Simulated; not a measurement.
Results of a calculation; reference values are marked as such.
Initial-state core-level shifts of the lawrencium ion Lr3+ when its valence configuration changes from [Rn] 5f14. Code: a radial shooting solver on a logarithmic mesh with Libxc functionals. Model: scalar-relativistic Kohn-Sham, LDA (Slater exchange, Perdew-Wang correlation), spin-polarised, spherical densities, point nucleus; open shells are filled with parallel spins first (spin-orbit coupling, left out, can overturn this in heavy ions). Shifts are changes of the shell-averaged eigenvalues in eV (positive: less bound).

valence	3s	4f	5p	5d
5f13 7p1	-10.804	-10.752	-10.418	-10.146
5f13.5 7p0.5	-5.343	-5.322	-5.171	-5.042
5f13 6d1	-7.010	-6.970	-6.629	-6.343
5f12 7p2	-22.095	-21.950	-21.146	-20.542
5f11.5 7p2.5	-27.922	-27.713	-26.620	-25.828
5f13 7s1	-9.025	-8.971	-8.638	-8.366
5f12 6d2	-14.296	-14.187	-13.399	-12.780
5f10.5 7p3.5	-40.030	-39.654	-37.869	-36.658
5f10 6d2 7p2	-37.815	-37.417	-35.330	-33.910

Cost: 10 timed runs behind this took 0.49 to 0.53 s of wall time each (median 0.52 s), on one thread (processor not recorded).
